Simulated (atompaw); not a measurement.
**Pseudopotential generation for francium (Fr): PAW (atompaw), PBE, scalar-relativistic.**

* Element: francium (Fr)
* Generator: atompaw 4.2.0.5
* Type: PAW
* Functional: PBE
* Relativity: scalar-relativistic
* Frozen core: [Xe] 4f14 5d10 6s2
* Valence charge: 7
* Reference configuration: 6p6 7s1 7p0
* Partial waves: 7s (bound): rc 3.00 bohr; 7s channel at 0.2 Ry: rc 3.00 bohr; 6p (bound): rc 2.75 bohr; 7p (bound, empty): rc 3.00 bohr; 6d channel at 0.05 Ry: rc 3.00 bohr
* Local potential: troulliermartins scheme with l = 3 at -0.5 Ry, radius 2.20 bohr
* Core correction: smooth core density matched at 2.60 bohr
* Augmentation charge: sinc compensation charge, radius 2.45 bohr; PAW radius 3.00 bohr; waves and projectors: custom polynom vanderbiltortho

All-electron outer shells of the reference configuration (PBE, scalar-relativistic, ld1.x):

| shell | level (eV) | outermost node (bohr) | outermost maximum (bohr) |
| --- | --- | --- | --- |
| 6s | -28.45 | 0.88 | 1.58 |
| 6p | -12.21 | 1.01 | 1.93 |
| 7s | -2.17 | 2.12 | 4.58 |
| 7p | -0.61 | 2.81 | 7.00 |

(1) Estimate the cutoffs (Ry, on a coarse ladder) from which the occupation-weighted sum of valence levels, in a spherical-Bessel basis at the reference potential, stays within 10 and 1 mRy of its value at 400 Ry.

(2) What does a ghost test show?

(3) Is the overlap operator S = 1 + Σ q|β⟩⟨β| positive definite (Bessel basis up to 400 Ry)?

(4) Which valence shell sets the plane-wave cutoff?

## Answers

(1) 8 Ry and 10 Ry.

(2) Ghost states, extra bound levels that the all-electron valence spectrum of the same l lacks: s at -31.0 eV, s at -28.4 eV. A true bound ghost makes a file unfit for plane-wave use.

(3) Yes: its lowest eigenvalue is 0.18 (s channel).

(4) 6p: its level needs 8 Ry to come within 1 mRy, against 6 Ry for 7s.

The atompaw run behind this needed 81 s of wall time on one thread (processor not recorded).
